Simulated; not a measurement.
Consider the ligand exchange at a Zn–F bond: `[CH3][Zn][F]` + `FC(F)(F)[SeH]` → `[CH3][Zn][Se]C(F)(F)F` + H–F.

Isolated molecules relaxed with PBE0-D4/def2-TZVP; ΔE leaves out vibrations. CCSD(T)/CBS adds triple-zeta CCSD(T) − MP2 to the extrapolated MP2 energy (def2 sets, frozen cores). This one scheme is used for every species. Functionals use def2-TZVPP. HSE06 is defined as in plane-wave codes. For Se outer-core shells are correlated without core-valence functions, which leaves a few kJ/mol of doubt a bond. Scalar relativity is left out up to krypton. Each species was taken in one conformer, which may not be the lowest.

```json
{"level": "PBE-D4", "ΔE (kcal/mol)": "-7.1", "difference from CCSD(T)/CBS": "1.9"}
{"level": "r2SCAN-D4", "ΔE (kcal/mol)": "-6.7", "difference from CCSD(T)/CBS": "2.3"}
{"level": "HSE06-D4", "ΔE (kcal/mol)": "-9.3", "difference from CCSD(T)/CBS": "-0.3"}
{"level": "B2PLYP", "ΔE (kcal/mol)": "-6.0", "difference from CCSD(T)/CBS": "3.0"}
{"level": "PBE", "ΔE (kcal/mol)": "-5.9", "difference from CCSD(T)/CBS": "3.1"}
{"level": "revPBE", "ΔE (kcal/mol)": "-5.2", "difference from CCSD(T)/CBS": "3.8"}
{"level": "PBE0", "ΔE (kcal/mol)": "-8.1", "difference from CCSD(T)/CBS": "0.9"}
{"level": "r2SCANh", "ΔE (kcal/mol)": "-7.2", "difference from CCSD(T)/CBS": "1.8"}
{"level": "HSE06", "ΔE (kcal/mol)": "-8.2", "difference from CCSD(T)/CBS": "0.8"}
{"level": "LC-ωPBE", "ΔE (kcal/mol)": "-5.6", "difference from CCSD(T)/CBS": "3.4"}
{"level": "CCSD(T)/def2-SVP", "ΔE (kcal/mol)": "-7.8", "difference from CCSD(T)/CBS": "1.2"}
{"level": "HF/def2-TZVPP", "ΔE (kcal/mol)": "-7.2", "difference from CCSD(T)/CBS": "1.8"}
{"level": "SCS-MP2/def2-TZVPP", "ΔE (kcal/mol)": "-7.2", "difference from CCSD(T)/CBS": "1.8"}
{"level": "MP2/def2-QZVPP", "ΔE (kcal/mol)": "-9.2", "difference from CCSD(T)/CBS": "-0.2"}
{"level": "SCS-MP2/def2-QZVPP", "ΔE (kcal/mol)": "-7.3", "difference from CCSD(T)/CBS": "1.7"}
{"level": "CCSD/CBS(def2)", "ΔE (kcal/mol)": "-8.6", "difference from CCSD(T)/CBS": "0.4"}
{"level": "CCSD(T)/CBS", "ΔE (kcal/mol)": "-9.0", "difference from CCSD(T)/CBS": "0"}
```

Largest T1 diagnostic among the species: 0.016.

The D4 term adds −1.9 kcal/mol with B3LYP and −1.1 kcal/mol with PBE0; it sums over pairs of atoms, weighted by their polarisabilities, and B3LYP, whose exchange is more repulsive, gets the larger term. From r2SCAN to r2SCAN0 (25 % exact exchange), in def2-TZVPP and without D4, ΔE moves by −2.1 kcal/mol.

B3LYP here is the variant with VWN-RPA as its local correlation; programs differ in this.

Wall-clock times of runs on species here (2 to 10 atoms): CCSD(T)/def2-QZVPP single point, 0.75 s on 2 threads; CCSD(T)/def2-SVP single point (2 runs), 0.15 to 4 s each on 2 to 4 threads; PBE0-D4/def2-TZVPP single point (4 runs), 0.15 to 14 s each on 2 to 4 threads; LC-wPBE/def2-TZVPP single point (2 runs), 1.1 to 11 s each on 2 to 4 threads; MP2/def2-QZVPP single point, 9.5 s on 4 threads; CCSD(T)/def2-TZVPP single point (2 runs), 0.25 to 71 s each on 2 to 4 threads. They ran on Arm Neoverse V2 or Intel Xeon 6975P-C (where recorded). Some hosts were shared with other jobs. The program was a development build.
